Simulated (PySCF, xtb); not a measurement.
Al2(mu-Br)2(H)4 (Al2Br2H4), SMILES [AlH2][Br].[AlH2][Br] (of the two monomers; the molecule is their bridged dimer), neutral, multiplicity 1.

Harmonic wavenumbers (cm⁻¹) from GFN2-xTB (xtb) at its own minimum, in rising order: 27, 94, 193, 272, 292, 307, 379, 397, 414, 419, 491, 657, 700, 724, 1830, 1831, 1855, 1864.

### Question
What does PBE0-D3(BJ)/def2-SVP in PySCF give at its own minimum? (Estimate from the structure and the level; the computed values follow.)

### Answer
19, 131, 219, 285, 297, 298, 428, 442, 442, 458, 599, 698, 724, 743, 1968, 1972, 1990, 1992. Paired by order, the mean absolute difference is 55 cm⁻¹ and the zero-point energies are 18.2 and 19.6 kcal/mol.
